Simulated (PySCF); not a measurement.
Fill in the blanks.

C8H12.
Atom-mapped SMILES: `[CH3:1][C:2]1=[CH:3][C@@H:4]2[CH2:5][CH2:6][C@H:7]1[CH2:8]2` (hydrogens: H9, H10, H11 on C1; H12 on C3; H13 on C4; H14, H15 on C5; H16, H17 on C6; H18 on C7; H19, H20 on C8)

```json
{"property": "point group of the GFN2-xTB geometry", "level": "GFN2-xTB", "value": "C1"}
{"property": "rotational constants A, B, C of the GFN2-xTB geometry", "level": "GFN2-xTB", "value": "3.608, 1.992, 1.833 GHz"}
{"property": "dipole moment", "level": "PBE0/def2-SVPD", "value": "0.31 D"}
{"property": "HOMO energy", "level": "PBE0/def2-SVPD", "value": "-6.51 eV"}
{"property": "LUMO energy", "level": "PBE0/def2-SVPD", "value": "?"}
{"property": "lowest singlet excitation", "level": "TDDFT PBE0/def2-SVPD", "value": "6.18 eV (200 nm, f = 0.010)"}
{"property": "strongest line among the 6 lowest singlet transitions", "level": "TDDFT PBE0/def2-SVPD", "value": "?"}
{"property": "lowest triplet excitation (Tamm–Dancoff)", "level": "TDA PBE0/def2-SVPD", "value": "4.15 eV"}
{"property": "static isotropic polarisability", "level": "PBE0/def2-SVPD", "value": "86.3 au"}
{"property": "electronic spatial extent ⟨r²⟩ about the centre of nuclear charge", "level": "PBE0/def2-SVPD", "value": "853 bohr²"}
{"property": "13C chemical shifts (computed TMS as zero) by class", "level": "GIAO PBE0/pcSseg-1", "value": "?"}
{"property": "1H chemical shifts (computed TMS as zero) by class", "level": "GIAO PBE0/pcSseg-1", "value": "5.95 (H12), 2.64 (H13), 2.42 (H18), 1.91 (H9/H10/H11), 1.78 (H15), 1.68 (H17), 1.43 (H19), 1.14 (H14), 1.03 (H20), 1.01 (H16) ppm"}
```

Electronic properties: PySCF, gas phase, density fitting.

The 13C chemical shifts (computed TMS as zero) by class?

155.1 (C2), 136.9 (C3), 52.3 (C8), 49.6 (C7), 45.7 (C4), 29.9 (C5), 26.8 (C6), 18.1 (C1) ppm.

The LUMO energy?

0.66 eV.

What is the strongest line among the 6 lowest singlet transitions?

S2 at 6.49 eV (191 nm, f = 0.148).

The largest Löwdin shares of the HOMO are 0.32 on C3, 0.30 on C2, 0.06 on C1 and 0.05 on C4. The polarisability is 12.79 Å³ as a volume (1 au = 0.148185 Å³), or 1.44 au for each of the 60 electrons. In wavenumbers S1 is 49900 cm⁻¹ (1 eV = 8065.54 cm⁻¹).

Wall-clock times with 20 atoms in the input: PBE0/pcSseg-1 NMR shielding, 32 s on one thread (processor not recorded); TDDFT PBE0/def2-SVPD, 59 s on one thread of Arm Neoverse V1. Each time covers all that its run computed. Some hosts were shared with other jobs, which can slow a run.
